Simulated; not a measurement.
`C[S][Zn][F]` + HCl → `[F][Zn][Cl]` + CH₃SH at 500 K and 1 bar (ligand exchange at a Zn–S bond).

Gas-phase electronic energies from the program, PBE0-D4/def2-TZVP geometries. CCSD(T)/CBS is the MP2 limit (def2-TZVPP, def2-QZVPP) plus CCSD(T) − MP2 in def2-TZVPP, frozen cores. This one scheme is used for every species. Scalar relativity is left out up to krypton. Each species was taken in one conformer, which may not be the lowest.

```csv
species,CCSD(T)/CBS energy (Eh),H − E (kJ/mol),S (J/(mol·K))
`C[S][Zn][F]`,-2315.86770,145.0,384.8
HCl,-460.38127,32.5,201.9
`[F][Zn][Cl]`,-2338.03728,33.1,300.1
CH₃SH,-438.22835,145.1,283.7
```

H − E and S are ideal-gas, rigid-rotor, harmonic terms from PBE0-D4/def2-TZVP, for one conformer and one mirror image of each species. 1 Eh = 2625.50 kJ/mol, R = 8.31446 J/(mol·K).

By hand: ΔE, ΔH, ΔS and ΔG.

ΔE = (-2338.03728) + (-438.22835) − (-2315.86770) − (-460.38127) = -0.01666 Eh = -43.7 kJ/mol. Δ(H − E) = 33.1 + 145.1 − 145.0 − 32.5 = 0.7, so ΔH = -43.0 kJ/mol. ΔS = 300.1 + 283.7 − 384.8 − 201.9 = -2.9 J/(mol·K). ΔG = -43.0 − 500 × (-2.9)/1000 = -41.5 kJ/mol.

By hand: the equilibrium constant, and the temperature at which ΔG would vanish if ΔH and ΔS stayed fixed.

log₁₀ K = −ΔG/(RT ln 10) = 4.3. ΔG = 0 at ΔH/ΔS = 14828 K, far beyond where these terms or the molecules hold.

The number of gas molecules stays the same, so ΔS is small and ΔH decides. A doubt of 5 kJ/mol in ΔE shifts log₁₀ K by 0.5 here. Other conformers and mirror images would add mixing entropy, several J/(mol·K) or more a flexible species. These are equilibria of isolated gas molecules and say nothing of rates. Largest T1 diagnostic: 0.016 (customary marks: 0.02 for closed shells, 0.045 for open ones).

Wall-clock times of runs on species here (2 to 7 atoms): PBE0-D4/def2-TZVPP single point (4 runs), 0.2 to 2.2 s each; CCSD(T)/def2-TZVPP single point (2 runs), 0.25 to 1.4 s each; PBE0-D4/def2-TZVP relaxation (4 runs), 0.65 to 31 s each; CCSD(T)/def2-QZVPP single point (2 runs), 0.95 to 14 s each; PBE0-D4/def2-TZVP vibrational analysis (4 runs), 1.5 to 71 s each. They ran on 2 to 4 threads of various Arm Neoverse and Intel Xeon processors (where recorded). Some hosts were shared with other jobs. The program was a development build.
